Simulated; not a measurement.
U8+, 84 electrons, occupied as [Hg] 6p4 (the NIST ground configuration). Calculated with a radial shooting solver on a logarithmic mesh with Libxc functionals: scalar-relativistic Kohn-Sham, LDA (Slater exchange, Perdew-Wang correlation), spin-unpolarised, spherical densities, point nucleus.

Normalised radial functions P(r) = r R(r), r in bohr:

```
   r/bohr * 4f, o 5p (the largest magnitude, 1.75, reaches the edge; | marks zero, & curves that meet)
 0.002666                             &
 0.003556                             *o
 0.004743                             *o
 0.006377                             *o
 0.008505                             * o
  0.01134                             *  o
  0.01513                             *   o
  0.02018                             *     o
  0.02691                             *     o
   0.0359                             *     o
  0.04788                             |* o
  0.06386                            o|  *
  0.08517                      o      |    *
   0.1136                    o        |         *
   0.1515                         o   |                *
   0.2021                             |     o                *
   0.2695                             |            o             *
   0.3595                             |     o                  *
   0.4794                   o         |                 *
   0.6446        o                    |         *
   0.8597          o                  |   *
    1.147                    o        |*
    1.529                          o  *
     2.04                             &
    2.721                             &
    3.629                             &
     4.84                             &
```

4f: eigenvalue -483.24 eV, 0 radial nodes, <r> = 0.354 bohr, 90 % of the charge inside 0.549 bohr. 5p: eigenvalue -314.67 eV, 3 radial nodes at r = 0.0597, 0.171, 0.405 bohr, <r> = 0.746 bohr, 90 % of the charge inside 1.06 bohr.

Timing: the calculation behind this needed 0.19 s on one thread (processor not recorded).
